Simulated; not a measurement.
Series Nb(S)X3: PBE-D4/def2-SVP single points on relaxed structures, gas phase. Core potentials for Nb, no spin–orbit coupling. Binding counts from free atoms in the multiplicity of their measured ground term, without zero-point energy. Names give formal oxidation states. The structures are stationary points that may keep the symmetry of their start.

```json
{"species": "NbSCl3", "atoms": "5", "state": "singlet", "geometry": "PBE-D4/def2-SVP", "HOMO (eV)": "-7.26", "LUMO (eV)": "-4.08", "gap (eV)": "3.19", "binding per atom (eV)": "4.16", "point group (within 0.1 Å)": "C3v"}
{"species": "NbSF3", "atoms": "5", "state": "singlet", "geometry": "PBE-D4/def2-SVP", "HOMO (eV)": "-7.25", "LUMO (eV)": "-3.54", "gap (eV)": "3.71", "binding per atom (eV)": "5.18", "point group (within 0.1 Å)": "C3v"}
{"species": "NbS(OH)3 (NbSO3H3)", "atoms": "8", "state": "singlet", "geometry": "PBE0-D4/def2-SVP", "HOMO (eV)": "-6.39", "LUMO (eV)": "-2.09", "gap (eV)": "4.30", "binding per atom (eV)": "4.56", "point group (within 0.1 Å)": "C3v"}
{"species": "NbS(OMe)3 (C3H9NbO3S)", "atoms": "17", "state": "singlet", "geometry": "PBE-D4/def2-SVP", "HOMO (eV)": "-6.05", "LUMO (eV)": "-1.90", "gap (eV)": "4.15", "binding per atom (eV)": "4.41", "point group (within 0.1 Å)": "–"}
{"species": "NbS(OEt)3 (C6H15NbO3S)", "atoms": "26", "state": "singlet", "geometry": "PBE-D4/def2-SVP", "HOMO (eV)": "-5.92", "LUMO (eV)": "-1.86", "gap (eV)": "4.06", "binding per atom (eV)": "4.42", "point group (within 0.1 Å)": "–"}
{"species": "NbS(OiPr)3 (C9H21NbO3S)", "atoms": "35", "state": "singlet", "geometry": "PBE-D4/def2-SVP", "HOMO (eV)": "-5.92", "LUMO (eV)": "-1.90", "gap (eV)": "4.02", "binding per atom (eV)": "4.43", "point group (within 0.1 Å)": "Cs"}
```

The gap (eV) runs from 3.19 (NbSCl3) to 4.30 (NbS(OH)3).

Cost: 18 of the runs behind this (inputs of 5 to 35 atoms) took 0.55 to 44 s of wall time each (median 6.3 s), on 2 to 4 threads of various AMD EPYC and Arm Neoverse processors, plus one NVIDIA H100 GPU for 8 of the runs. Among them: PBE-D4/def2-SVP single point (6 runs), 0.55 to 10 s each on 2 to 4 threads, plus one NVIDIA H100 GPU for 2 of the runs; PBE-D4/def2-SVP relaxation (5 runs), 8 to 44 s each on 2 threads, plus one NVIDIA H100 GPU for 3 of the runs. This isn't a like-for-like benchmark. The hosts and some GPUs were shared, and the program was a development build.
